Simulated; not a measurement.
Reactions of `[F][Ga]([Cl])[SeH]`.

Calculated with an electronic-structure code (gas phase, PBE0-D4/def2-TZVP geometries, no zero-point term in ΔE). CCSD(T)/CBS is the MP2 limit (def2-TZVPP, def2-QZVPP) plus CCSD(T) − MP2 in def2-TZVPP, frozen cores. This one scheme is used for every species. DFT in def2-TZVPP. No spin–orbit coupling; open shells (•) take unrestricted orbitals. Elements past krypton have def2 core potentials. For Ga, In, Se, Sn outer-core shells are correlated without core-valence functions, which leaves a few kJ/mol of doubt a bond. Scalar relativity is left out up to krypton. Each species was taken in one conformer, which may not be the lowest.

```json
{"reaction": "`[F][Ga]([Cl])[SeH]` + `[OH][InH][SH]` → `[OH][In]([SH])[SeH]` + `[F][GaH][Cl]`", "MP2/CBS(def2) (kJ/mol)": "-14", "ωB97M-V (kJ/mol)": "-8", "PBE-D4 (kJ/mol)": "-7", "CCSD(T)/CBS(def2) (kJ/mol)": "-11"}
{"reaction": "`[F][Ga]([Cl])[SeH]` + `[F][SnH]([F])[F]` → `[F][Sn]([F])([F])[SeH]` + `[F][GaH][Cl]`", "MP2/CBS(def2) (kJ/mol)": "20", "ωB97M-V (kJ/mol)": "22", "PBE-D4 (kJ/mol)": "20", "CCSD(T)/CBS(def2) (kJ/mol)": "21"}
{"reaction": "`[F][Ga]([Cl])[SeH]` → `[F][Ga][Cl]`• + `[SeH]`•", "MP2/CBS(def2) (kJ/mol)": "358", "ωB97M-V (kJ/mol)": "317", "PBE-D4 (kJ/mol)": "319", "CCSD(T)/CBS(def2) (kJ/mol)": "344"}
{"reaction": "`[F][Ga]([Cl])[SeH]` + `O=CC[SiH3]` → `O=CC([SiH3])[SeH]` + `[F][GaH][Cl]`", "MP2/CBS(def2) (kJ/mol)": "136", "ωB97M-V (kJ/mol)": "139", "PBE-D4 (kJ/mol)": "131", "CCSD(T)/CBS(def2) (kJ/mol)": "139"}
{"reaction": "`[F][Ga]([Cl])[SeH]` + `CCO` → `CC[O][Ga]([F])[Cl]` + H₂Se", "MP2/CBS(def2) (kJ/mol)": "55", "ωB97M-V (kJ/mol)": "53", "PBE-D4 (kJ/mol)": "58", "CCSD(T)/CBS(def2) (kJ/mol)": "52"}
{"reaction": "`[F][Ga]([Cl])[SeH]` + CH₄ → `[CH3][Ga]([Cl])[SeH]` + H–F", "MP2/CBS(def2) (kJ/mol)": "72", "ωB97M-V (kJ/mol)": "86", "PBE-D4 (kJ/mol)": "81", "CCSD(T)/CBS(def2) (kJ/mol)": "75"}
{"reaction": "`[F][Ga]([Cl])[SeH]` + `CC(C)(C)O` → `CC(C)(C)[O][Ga]([F])[Cl]` + H₂Se", "MP2/CBS(def2) (kJ/mol)": "50", "ωB97M-V (kJ/mol)": "50", "PBE-D4 (kJ/mol)": "53", "CCSD(T)/CBS(def2) (kJ/mol)": "48"}
{"reaction": "`[F][Ga]([Cl])[SeH]` + HCl → `[Cl][Ga]([Cl])[SeH]` + H–F", "MP2/CBS(def2) (kJ/mol)": "-43", "ωB97M-V (kJ/mol)": "-32", "PBE-D4 (kJ/mol)": "-33", "CCSD(T)/CBS(def2) (kJ/mol)": "-38"}
{"reaction": "`[F][Ga]([Cl])[SeH]` + H₂S → `[F][Ga]([SH])[SeH]` + HCl", "MP2/CBS(def2) (kJ/mol)": "20", "ωB97M-V (kJ/mol)": "24", "PBE-D4 (kJ/mol)": "18", "CCSD(T)/CBS(def2) (kJ/mol)": "21"}
```

Largest T1 diagnostic: 0.016, for `[OH][InH][SH]`.

Wall-clock times of runs on species here (2 to 17 atoms): PBE-D4/def2-TZVPP single point (22 runs), 0.2 to 12 s each on 2 to 4 threads, plus one NVIDIA H100 GPU for 2 of the runs; CCSD(T)/def2-QZVPP single point (8 runs), 0.75 to 14 s each on 2 threads, plus one NVIDIA H100 GPU for 2 of the runs; MP2/def2-QZVPP single point (14 runs), 4.4 to 50 s each on 2 to 4 threads, plus one NVIDIA H100 GPU for 2 of the runs; PBE0-D4/def2-TZVP vibrational analysis (18 runs), 1.2 s to 2.8 min each on 2 to 4 threads, plus one NVIDIA H100 GPU for 2 of the runs. They ran on various AMD EPYC, Arm Neoverse and Intel Xeon processors (where recorded). Some hosts and some GPUs were shared, and the program was a development build.
